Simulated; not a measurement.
Cost and result up the ladder for mer-MoCl3(NCMe)3 (C₆H₉Cl₃MoN₃) (22 atoms). The state is a quartet with charge 0. Geometry: PBE-D4/def2-SVP.

Cartesian coordinates in Å:
```
C -1.365 -0.335 1.960
C -2.191 -0.539 3.133
C 1.364 -3.003 -0.866
C 1.841 -4.358 -1.057
C -0.161 3.300 -0.860
C -0.356 4.722 -1.050
Cl -1.511 -0.361 -1.966
Cl 2.304 0.558 0.809
Cl 1.804 0.442 -2.629
Mo 0.475 0.118 -0.694
N -0.698 -0.170 1.007
N 1.000 -1.898 -0.742
N 0.021 2.150 -0.737
H -3.220 -0.834 2.843
H -2.247 0.392 3.733
H -1.762 -1.337 3.774
H 2.471 -4.403 -1.969
H 0.991 -5.059 -1.182
H 2.451 -4.683 -0.191
H 0.167 5.047 -1.973
H 0.057 5.292 -0.192
H -1.434 4.960 -1.153
```

The program on 2 threads of AMD EPYC 7R13 on a shared host and a share (18 GiB) of an NVIDIA H100 80GB HBM3. Times are rough, and most runs start from the orbitals of an earlier one. ωB97M-V/def2-TZVP serves as the yardstick here, not as an exact answer. Differences are given only for rows in sets of like size (and for xTB, whose basis is part of the method), since another set adds its own error. Binding counts from free atoms at the same level (C triplet, Cl doublet, Mo septet, N quartet, H doublet; other spins of the atoms weren't run), without zero-point energy or a counterpoise term.

In the def2 sets Mo takes a core potential; there is no spin–orbit coupling. Single mean-field runs in def2-TZVP are fitted with def2-universal-jkfit. No other spin state of charge 0 was run.

Run but left out: MP2/def2-TZVP (⟨S²⟩ 4.01, where a pure state has 3.75).

```csv
level,functions,wall time
PBE-D4/def2-SVP,256,4.2 s
PBE0-D4/def2-SVP,256,5.5 s
ωB97M-V/def2-TZVP,484,8.5 s
PBE0-D4/def2-TZVP,484,21 s
PBE-D4/def2-TZVP (with forces),484,22 s
r2SCAN-D4/def2-TZVP,484,22 s
```

(1) Estimate what each level gives for the binding energy per atom (eV).

## Answers

(1) 
| level | binding energy per atom (eV) | difference from ωB97M-V/def2-TZVP (eV) |
| --- | --- | --- |
| PBE-D4/def2-SVP | 4.52 | – |
| PBE0-D4/def2-SVP | 4.37 | – |
| ωB97M-V/def2-TZVP | 4.30 | 0.00 |
| PBE0-D4/def2-TZVP | 4.32 | 0.01 |
| PBE-D4/def2-TZVP (with forces) | 4.47 | 0.17 |
| r2SCAN-D4/def2-TZVP | 4.30 | 0.00 |
